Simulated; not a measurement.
S IV, 13 electrons, occupied as [Ne] 3s2 3p1.

All-electron calculation, Dirac Kohn-Sham, LDA (Slater exchange, Perdew-Wang correlation), spin-unpolarised, spherical densities, point nucleus; open shells are shared between the two j in proportion to 2j + 1. Program: a radial shooting solver on a logarithmic mesh with Libxc functionals.

Energy parts (eV):
total: -10757.204
kinetic: 10798.341
electron-nucleus: -25167.095
Hartree: 4239.999
exchange-correlation: -628.450

Orbitals (lengths in bohr, moments of r in powers of bohr; <r^-3> diverges for s and p1/2; r(90%) holds 90 % of the orbital's charge):
[
 {"orbital": "1s1/2", "occ.": "2", "eigenvalue (eV)": "-2440.179", "<r^-3>": "-", "<r>": "0.09714", "r(90%)": "0.174"},
 {"orbital": "2s1/2", "occ.": "2", "eigenvalue (eV)": "-252.4032", "<r^-3>": "-", "<r>": "0.4797", "r(90%)": "0.752"},
 {"orbital": "2p1/2", "occ.": "2", "eigenvalue (eV)": "-199.1369", "<r^-3>": "-", "<r>": "0.4400", "r(90%)": "0.734"},
 {"orbital": "2p3/2", "occ.": "4", "eigenvalue (eV)": "-197.8674", "<r^-3>": "81.07", "<r>": "0.4423", "r(90%)": "0.737"},
 {"orbital": "3s1/2", "occ.": "2", "eigenvalue (eV)": "-52.2800", "<r^-3>": "-", "<r>": "1.519", "r(90%)": "2.25"},
 {"orbital": "3p1/2", "occ.": "0.333333", "eigenvalue (eV)": "-40.5035", "<r^-3>": "-", "<r>": "1.655", "r(90%)": "2.50"},
 {"orbital": "3p3/2", "occ.": "0.666667", "eigenvalue (eV)": "-40.3668", "<r^-3>": "8.776", "<r>": "1.660", "r(90%)": "2.51"},
 {"orbital": "3d3/2", "occ.": "0", "eigenvalue (eV)": "-24.1974", "<r^-3>": "0.5301", "<r>": "1.983", "r(90%)": "3.11"},
 {"orbital": "3d5/2", "occ.": "0", "eigenvalue (eV)": "-24.1899", "<r^-3>": "0.5283", "<r>": "1.983", "r(90%)": "3.11"},
 {"orbital": "4s1/2", "occ.": "0", "eigenvalue (eV)": "-18.9931", "<r^-3>": "-", "<r>": "3.457", "r(90%)": "4.95"},
 {"orbital": "4p1/2", "occ.": "0", "eigenvalue (eV)": "-15.5161", "<r^-3>": "-", "<r>": "3.864", "r(90%)": "5.58"},
 {"orbital": "4p3/2", "occ.": "0", "eigenvalue (eV)": "-15.4802", "<r^-3>": "2.295", "<r>": "3.872", "r(90%)": "5.59"},
 {"orbital": "4f5/2", "occ.": "0", "eigenvalue (eV)": "-8.9465", "<r^-3>": "0.02414", "<r>": "4.738", "r(90%)": "7.06"},
 {"orbital": "4f7/2", "occ.": "0", "eigenvalue (eV)": "-8.9462", "<r^-3>": "0.02413", "<r>": "4.738", "r(90%)": "7.06"}
]

The highest occupied level is 3p3/2 at -40.367 eV. For comparison, the ionisation energy in NIST's Atomic Spectra Database is 47.22 eV (semi-empirical). In exact Kohn-Sham theory the highest level is minus the ionisation energy, but local and semilocal functionals leave it too shallow, through self-interaction and a potential that decays too fast; potentials with the right tail come closer.

Beside tabulated values, note that spin-unpolarised runs miss the spin-polarisation part of the exchange energy of open shells.

The calculation behind this took 0.11 s on one thread (processor not recorded).
